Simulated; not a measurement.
Correlation energies from several functionals, in hartree. Species: Mc [Rn] 5f14 6d10 7s2 7p3; Rb+ [Kr]. Method: non-relativistic Kohn-Sham, r2SCAN, spin-polarised, spherical densities, point nucleus; meta-GGA in the generalised Kohn-Sham scheme; computed with a radial shooting solver on a logarithmic mesh with Libxc functionals. Every spin shell is full or empty, so the densities are truly spherical. Functionals are evaluated on that one density, not self-consistently.

PW92: Mc -12.517; Rb+ -3.3273
VWN5: Mc -12.565; Rb+ -3.3422
PZ: Mc -12.534; Rb+ -3.3253
Chachiyo: Mc -12.395; Rb+ -3.2797
PBE: Mc -7.6202; Rb+ -1.7938
PBEsol: Mc -8.4614; Rb+ -2.0467
LYP: Mc -6.3898; Rb+ -1.7730
P86: Mc -8.5179; Rb+ -2.0390
PW91: Mc -8.1384; Rb+ -1.9452
OP (B88): Mc -6.3050; Rb+ -1.7164
TPSS: Mc -7.6123; Rb+ -1.7973
SCAN: Mc -7.6641; Rb+ -1.7828
B95: Mc -9.5387; Rb+ -2.1585
Tao-Mo: Mc -7.4865; Rb+ -1.7153

Run times: of two timed runs behind this, the shorter needed 0.25 s of wall time and the longer 0.51 s, on one thread (processor not recorded).
